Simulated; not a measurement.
Isolated molecules relaxed with PBE0-D4/def2-TZVP; ΔE leaves out vibrations. CBS: MP2 limit from def2 TZ/QZ plus the TZ coupled-cluster correction, frozen cores. This one scheme is used for every species. Functionals use def2-TZVPP. One conformer a species, not always the lowest.

Reaction (ligand exchange at a B–N bond): `CB(C)N` + H–F → `CB(C)F` + NH₃

```tsv
level	ΔE (kcal/mol)
revPBE-D4	-4.0
r2SCAN-D4	-6.6
PBE-QIDH	-5.0
revPBE	-6.5
r2SCAN0	-6.4
CCSD/def2-SVP	-6.6
HF/def2-QZVPP	-9.8
HF/CBS(def2)	-9.8
```

Q: What does CCSD(T)/CBS give? (Estimate.)

A: The calculation gave: -4.5 kcal/mol. The listed levels differ from it by 0.5, -2.1, -0.5, -2.0, -1.9, -2.1, -5.3, -5.3 kcal/mol.

Largest T1 diagnostic among the species: 0.011.

In def2-TZVPP, CCSD(T) changes the Hartree–Fock value by +4.6 kcal/mol (the triples alone add +0.5 kcal/mol) and MP2 changes it by +5.7 kcal/mol. The D4 term adds +1.4 kcal/mol with B3LYP and +0.8 kcal/mol with PBE0; it sums over pairs of atoms, weighted by their polarisabilities, and B3LYP, whose exchange is more repulsive, gets the larger term.

B3LYP here is the variant with VWN-RPA as its local correlation; programs differ in this.

CCSD(T)/CBS has its own doubt, a few kJ/mol and more with outer-core shells, so smaller differences from it don't rank the levels.

Wall times of runs on species here (2 to 12 atoms): revPBE-D4/def2-TZVPP single point (4 runs), 0.15 to 3 s each; PBE0-D4/def2-TZVP vibrational analysis (4 runs), 1.2 s to 3.2 min each. They ran on 2 to 4 threads of AMD EPYC 7R13 or Arm Neoverse V2 (where recorded). Some hosts were shared, and the program was a development build.
